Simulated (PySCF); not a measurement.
C7H8CuN (SMILES C[N+]#[C-]->[Cu+].c1cc[cH-]c1), singlet, geometry from GFN2-xTB (such geometries of metal compounds can be far from the true shape). Base run: PySCF with CAMB3LYP/STO-3G.

Geometry (Å):
```xyz
17

Cu    -0.0459    -0.0216    -0.0803
C     -1.9848    -0.6062    -0.8390
C     -1.0267    -1.5641    -1.2326
C     -0.0716    -0.9170    -2.0451
C     -0.4398     0.4408    -2.1534
C     -1.6221     0.6326    -1.4080
H     -2.8784    -0.8030    -0.2701
H     -1.0626    -2.6193    -1.0176
H      0.7473    -1.3928    -2.5589
H      0.0499     1.1816    -2.7637
H     -2.1910     1.5458    -1.3491
C      2.2919     0.9063     3.4499
N      1.5446     0.6083     2.3164
C      0.9183     0.3585     1.3672
H      2.2147     1.9732     3.6666
H      3.3372     0.6452     3.2757
H      1.9107     0.3345     4.2978
```
All else is at PySCF's defaults.
Base energy -1943.62959 Eh.

The base run was repeated with changes; each row names its change, and settings that it needs were set with it.

```json
[
 {"change": "base", "ΔE vs base (kcal/mol)": "0.000", "outcome": "converged"},
 {"change": "charge = 0; multiplicity = 3; reference = restricted open-shell", "ΔE vs base (kcal/mol)": "-", "outcome": "cut at the time limit"},
 {"change": "reference = unrestricted", "ΔE vs base (kcal/mol)": "-", "outcome": "not converged"},
 {"change": "charge = 1; multiplicity = 2", "ΔE vs base (kcal/mol)": "-", "outcome": "cut at the time limit"},
 {"change": "charge = 0; multiplicity = 3", "ΔE vs base (kcal/mol)": "-", "outcome": "cut at the time limit"}
]
```

Open shells are given as the SCF converged; they aren't shown to be the lowest states, and a large step between rows can be another state.

All states are at the same geometry, so the differences are vertical. Another spin state of an ion may lie lower. Anions depend strongly on diffuse functions, and one that lies above the neutral species isn't bound at this level. A row whose <S^2> is well above S(S+1) is a mixture of spin states.
